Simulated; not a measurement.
**Abstraction of Br: GeH2(CH3)Br + GeH(CH3)2 → GeH2(CH3) + GeH(CH3)2Br**

Species: GeH2(CH3)Br, singlet; GeH(CH3)2, doublet; GeH2(CH3), doublet; GeH(CH3)2Br, singlet. A radical takes Br: the energy is the difference in strength between two Ge–Br bonds in different surroundings.

Shapes, held fixed at every level: PBE0-D4/def2-TZVP. Programs: an electronic-structure code. Electronic energies: no zero-point or thermal term.

```tsv
level	kind	ΔE (kJ/mol)	less CCSD(T)/def2-TZVPP
HF/def2-TZVPP	Hartree–Fock	-10.7	+1.5
PBE-D4/def2-TZVPP	GGA	-9.7	+2.5
r2SCAN-D4/def2-TZVPP	meta-GGA	-11.2	+1.0
B3LYP-D4/def2-TZVPP	global hybrid	-10.6	+1.6
PBE0-D4/def2-TZVPP	global hybrid	-10.8	+1.4
wB97M-V/def2-TZVPP	range-separated hybrid	-11.7	+0.5
MP2/def2-TZVPP	perturbation theory	-13.1	-0.9
CCSD(T)/def2-TZVPP	coupled cluster or CI	-12.2	0.0
```

The highest level, CCSD(T)/def2-TZVPP, gives ΔE = -12.2 kJ/mol; the levels span -13.1 to -9.7. The column of differences is taken from that level and isn't an error. No measured value is set beside it here. Open shells run unrestricted unless RO is named. Relativity is left out for Br, Ge unless named. Correlated rows may include outer-core shells of Br, Ge, which these sets cover unevenly.

Cost: 27 timed runs behind this (inputs of 7 to 11 atoms) needed 1.7 s to 4.5 min of wall time each (median 7 s), on 2 to 4 threads of various AMD EPYC and Arm Neoverse processors (where recorded), plus one NVIDIA H100 GPU for one of the runs. Some hosts and some GPUs were shared with other jobs. The program was a development build.
